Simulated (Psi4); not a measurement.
C₂H₅S (SMILES [CH2]SC), doublet, geometry from GFN2-xTB.

Psi4 was given this input:
```
memory 2 GB

molecule mol {
0 2
  C     0.005961    1.318105   -0.607329
  S    -0.171148    0.115116    0.583727
  C     0.222020   -1.373632   -0.385197
  H     0.710619    1.157904   -1.399658
  H    -0.226497    2.316277   -0.297022
  H     0.132268   -2.225304    0.280552
  H    -0.483491   -1.459379   -1.206035
  H     1.237578   -1.298185   -0.762312
}

set basis def2-svp
set reference uks

energy('pbe')
print_variables()
```

### Question
What does this run give for the dipole moment, total energy, number of basis functions, <S^2>, nuclear repulsion energy?

### Answer

```json
{
  "dipole_moment": "1.35 D",
  "total_energy": "-476.8776 Eh",
  "number_of_basis_functions": "71",
  "<S^2>": "0.753",
  "nuclear_repulsion_energy": "104.3403 Eh"
}
```

These values belong to the state on which the SCF converged, which isn't shown to be the lowest.
